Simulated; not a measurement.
Problem. Coulomb parameter of the 5f shell of the fermium ion Fm+ in the model configuration [Rn] 5f11 6d1 7s1, as a second difference U = [E(n + 0.25) + E(n - 0.25) - 2 E(n)] / (0.25)^2 with all orbitals relaxed. "Bare": the charge of the atom changes with n. "Screened": the 6d shell takes up the change at fixed total charge, which measures U(5f,5f) + U(6d,6d) - 2 U(5f,6d). Calculated with a radial shooting solver on a logarithmic mesh with Libxc functionals: scalar-relativistic Kohn-Sham, SCAN, spin-unpolarised, spherical densities, finite nucleus; meta-GGA in the generalised Kohn-Sham scheme; Fermi nuclear charge, rms radius 5.89 fm (estimated from 0.836 A^(1/3) + 0.57 fm). Estimate both.

Solution. U(bare) = 13.225 eV, U(screened by 6d) = 3.237 eV, against the Slater integral F0(5f,5f) = 23.155 eV with frozen orbitals.

Time and hardware: 5 timed runs behind this took 0.13 to 0.15 s of wall time each (median 0.15 s), on one thread (processor not recorded).
